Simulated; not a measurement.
Results of a calculation; reference values are marked as such.
Sg V, 102 electrons, occupied as [Rn] 5f14 6d2. Level of theory: scalar-relativistic Kohn-Sham, PBE, spin-unpolarised, spherical densities, finite nucleus; Fermi nuclear charge, rms radius 5.97 fm (estimated from 0.836 A^(1/3) + 0.57 fm) (a radial shooting solver on a logarithmic mesh with Libxc functionals).

Radial electron density D(r) = 4 pi r^2 rho(r):

r (bohr),D(r) (e/bohr)
0.001427,69.94
0.001661,80.70
0.001949,92.94
0.002287,105.8
0.002663,118.3
0.003125,131.0
0.003667,142.7
0.004269,151.9
0.00501,158.8
0.005879,162.1
0.006844,161.4
0.008032,157.1
0.009426,150.2
0.01097,143.2
0.01288,138.6
0.01511,140.0
0.01759,149.0
0.02064,166.5
0.02423,188.7
0.0282,207.8
0.0331,217.8
0.03884,212.9
0.04521,196.7
0.05306,178.5
0.06227,172.8
0.07249,184.8
0.08507,206.2
0.09983,215.3
0.1162,199.6
0.1364,166.7
0.16,144.1
0.1863,147.6
0.2186,162.7
0.2566,158.7
0.2987,127.6
0.3505,87.40
0.4113,65.16
0.4789,62.67
0.562,63.53
0.6595,56.49
0.7677,44.50
0.9009,32.57
1.057,23.68
1.231,17.09
1.444,11.19
1.695,6.480
1.973,3.401
2.316,1.525
2.717,0.6082
3.163,0.2241
3.712,0.06467
4.357,0.01406
5.072,0.002346
5.952,0.0002307

D(r) has 5 maxima, at r = 0.00617, 0.0342, 0.0982, 0.233, 0.536 bohr, and minima at 0.0136, 0.0603, 0.168, 0.456 bohr, inside which lie 1.80, 10.60, 30.23, 63.06 electrons.

Run time: the calculation behind this took 0.25 s of wall time on one thread (processor not recorded).
